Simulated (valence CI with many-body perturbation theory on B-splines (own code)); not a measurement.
# Sensitivity of CI+MBPT for Ts LXXXVII

Calculated by configuration interaction combined with many-body perturbation theory (CI+MBPT): three valence electrons over a frozen Dirac-Fock core [Ar] 3d10, a basis of 6 s, 6 p, 5 d, 3 f, 1 g functions for each j, with the one-electron correlation potential Σ1, the two-electron term Σ2, the three-electron term Σ3, Breit, model QED; selected CI, second order for the rest, scaled by the run's own slope (own B-spline code, finite nucleus).

The last digits are not significant, and no measured levels were compared; by estimate large intervals hold to a few tenths of a per cent, small ones and those within an open d or f shell to about a per cent. The start configuration was taken from a lighter ion of the sequence.

The reference run has the lowest level (4s^2 4p1/2) J=1/2 and an ionisation energy of 8895.23 eV. Its largest variational space holds 2890 state functions.

Levels are named by their leading jj configuration (3d3/2^4 stands for four electrons in 3d with j = 3/2), which in mixed levels can hold well under half, so a name can repeat and another be missing. Letters in brackets count levels of one name in rising energy.

Changed runs:
A. core polarisation of operators on → off
B. selection threshold (hartree) 2e-08 → 1e-06
C. correlating orbitals by l 3 3 3 2 1 → 4 4 3 0 0
D. scale of Σ1 1 → 2 (bad on purpose)

Excitation energies of the reference run in cm⁻¹, and shifts in cm⁻¹:

| Level | Reference | A | B | C | D |
| --- | --- | --- | --- | --- | --- |
| (4s 4p1/2^2) J=1/2 | 1784610 | 0 | 0 | +89 | -3107 |
| (4s^2 4p3/2) J=3/2 | 10171500 | 0 | 0 | +121 | +8700 |
| (4s 4p1/2 4p3/2) J=3/2 [a] | 11724800 | 0 | -0.1 | -347 | +5589 |
| (4s 4p1/2 4p3/2) J=5/2 | 11864500 | 0 | -0.1 | +72 | +5597 |
| (4s 4p1/2 4p3/2) J=3/2 [b] | 12027600 | 0 | 0 | +381 | +5550 |
| (4s 4p1/2 4p3/2) J=1/2 | 12053100 | 0 | 0 | +376 | +5622 |
| (4s^2 4d3/2) J=3/2 | 12826200 | 0 | 0 | +1309 | +4392 |
| (4p1/2^2 4p3/2) J=3/2 | 13809900 | 0 | 0 | +148 | +2471 |
| (4s 4p1/2 4d3/2) J=3/2 [a] | 14244800 | 0 | -0.1 | +140 | +1207 |
| (4s 4p1/2 4d3/2) J=5/2 | 14385600 | 0 | -0.1 | +748 | +1204 |
| (4s^2 4d5/2) J=5/2 | 14529500 | 0 | 0 | +1235 | +7085 |
| (4s 4p1/2 4d3/2) J=1/2 | 14584000 | 0 | 0 | +1358 | +1238 |
| Ionisation energy (eV) | 8895.23 | 0 | 0 | -0.047 | +2.96 |

No effect on these energies: A.

Timing: 5 timed runs behind this needed 9.8 to 12 s of wall time each (median 11 s), on one thread of AMD EPYC 9R45 (Zen 5). The hosts were shared with other jobs.
